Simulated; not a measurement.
`C#CC[SiH3]` + `[OH][SbH2]` → `[SiH3]C[O][SbH2]` + acetylene  (substitution at a C–C bond)

Gas-phase electronic energies from the program, PBE0-D4/def2-TZVP geometries. CCSD(T)/CBS is the MP2 limit (def2-TZVPP, def2-QZVPP) plus CCSD(T) − MP2 in def2-TZVPP, frozen cores. This one scheme is used for every species. DFT in def2-TZVPP. HSE06 is defined as in plane-wave codes. Elements past krypton have def2 core potentials. For Sb outer-core shells are correlated without core-valence functions, which leaves a few kJ/mol of doubt a bond. Each species was taken in one conformer, which may not be the lowest.

`C#CC[SiH3]`:

Cartesian coordinates in Å:
```
C -1.975 -0.856 -0.999
C -0.964 -0.810 -0.352
C 0.259 -0.692 0.409
Si 0.972 1.056 0.272
H -2.872 -0.911 -1.568
H 0.080 -0.917 1.466
H 1.008 -1.406 0.052
H -0.007 2.038 0.799
H 1.272 1.364 -1.148
H 2.226 1.134 1.069
```

`[OH][SbH2]`:

```xyz
5

O    -0.700   -0.466   -0.868
Sb    0.751   -0.061    0.408
H    -0.450   -1.215   -1.413
H     0.702    1.628    0.126
H    -0.303    0.115    1.748
```

`[SiH3]C[O][SbH2]`:

Z-matrix (Å, degrees):
```
Si
C 1 1.892
H 1 1.485 2 110.5
H 1 1.489 2 111.0 3 121.8
H 1 1.491 2 108.3 3 -118.9
O 2 1.419 1 111.1 3 60.0
H 2 1.101 1 109.9 3 -174.9
H 2 1.096 1 109.9 3 -58.8
Sb 6 1.977 2 118.2 1 84.6
H 9 1.710 6 92.0 2 156.9
H 9 1.717 6 96.0 2 -112.3
```

`C#C`:

Cartesian coordinates in Å:
```
C -0.070 -0.572 0.163
C 0.070 0.572 -0.163
H -0.194 -1.589 0.453
H 0.194 1.589 -0.453
```

Question: Is it downhill or uphill in electronic energy at CCSD(T)/CBS, and by how much? (An estimate is asked.)

Answer: Computed: Uphill: ΔE = +21.8 kcal/mol.

Question: What do these levels give: revPBE-D4, BHLYP-D4, ωB97X-V, revPBE, HSE06, SCS-MP2/def2-QZVPP? (An estimate is asked.)

Answer: The calculation gave: revPBE-D4 21.9, BHLYP-D4 21.8, ωB97X-V 21.8, revPBE 23.7, HSE06 24.5, SCS-MP2/def2-QZVPP 22.6 kcal/mol.

Question: What do rigid-rotor, harmonic-oscillator terms from PBE0-D4/def2-TZVP frequencies (298.15 K, 1 bar) make of the CCSD(T)/CBS value? (Best estimate.)

Answer: The calculation gave: ΔZPE = -0.8 kcal/mol, ΔH = +21.4 kcal/mol, ΔS = -17 J/(mol·K), ΔG = +22.6 kcal/mol. Modes under 50 cm⁻¹ make the entropy rough.

Largest T1 diagnostic among the species: 0.014.

From r2SCAN to r2SCAN0 (25 % exact exchange), in def2-TZVPP and without D4, ΔE moves by +0.9 kcal/mol. At CCSD(T), def2-SVP lies −2.4 kcal/mol from the extrapolated value and def2-TZVPP −0.2 kcal/mol.

Wall-clock times of runs on species here (4 to 11 atoms): revPBE-D4/def2-TZVPP single point (4 runs), 0.3 to 1.8 s each on 2 to 4 threads; PBE0-D4/def2-TZVPP single point (4 runs), 0.4 to 3.5 s each on 2 to 4 threads; BHLYP-D4/def2-TZVPP single point (4 runs), 0.4 to 2.7 s each on 2 to 4 threads; CCSD(T)/def2-QZVPP single point, 10 s on 2 threads; MP2/def2-QZVPP single point (3 runs), 4.6 to 25 s each on 2 to 4 threads; PBE0-D4/def2-TZVP vibrational analysis (4 runs), 6 s to 2.3 min each on 2 to 4 threads. They ran on AMD EPYC 9R14 or Arm Neoverse V1 (where recorded). Some hosts were shared, so the times are rough. The program was a development build.
